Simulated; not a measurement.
Results of a calculation; reference values are marked as such.
Question: These are the eigenvalues of the occupied orbitals of an atom or ion with whole-number occupations (eV). Level of theory: Dirac Kohn-Sham, PBE, spin-unpolarised, spherical densities, finite nucleus; Fermi nuclear charge, rms radius of each element as measured or else 0.836 A^(1/3) + 0.57 fm (a radial shooting solver on a logarithmic mesh with Libxc functionals).

orbital  eigenvalue
1s1/2     -131701.9
2s1/2     -25107.09
2p1/2     -24287.50
2p3/2     -19291.40
3s1/2     -6445.816
3p1/2     -6064.385
3p3/2     -4897.294
3d3/2     -4292.146
3d5/2     -4062.791
4s1/2     -1693.527
4p1/2     -1517.268
4p3/2     -1204.934
4d3/2     -924.6698
4d5/2     -868.3259
4f5/2     -499.1928
4f7/2     -483.8636
5s1/2     -385.8103
5p1/2     -314.3767
5p3/2     -235.8698
5d3/2     -130.9270
5d5/2     -119.2422
6s1/2      -57.1805
6p1/2      -36.2805
6p3/2      -24.1401
5f5/2       -7.4303
5f7/2       -5.9682
7p1/2       -2.7899
7p3/2       -2.0581

Which element is it, and in what charge state? The configuration may be excited. Open shells, if any, are shared by 2j + 1.

Answer: Z = 97, berkelium, charge 0: Bk in [Rn] 5f9 7p2. The list shows which subshells hold electrons but not how many an open one holds; the 1s level, -4840 hartree, gives Z - s = 98.4 by -(Z - s)^2/2, which with screening and relativity narrows Z to a few neighbours, and the depths of the outer levels then fix element, charge and occupations together.

Cost: the run behind this needed 0.2 s (wall time) on one thread (processor not recorded).
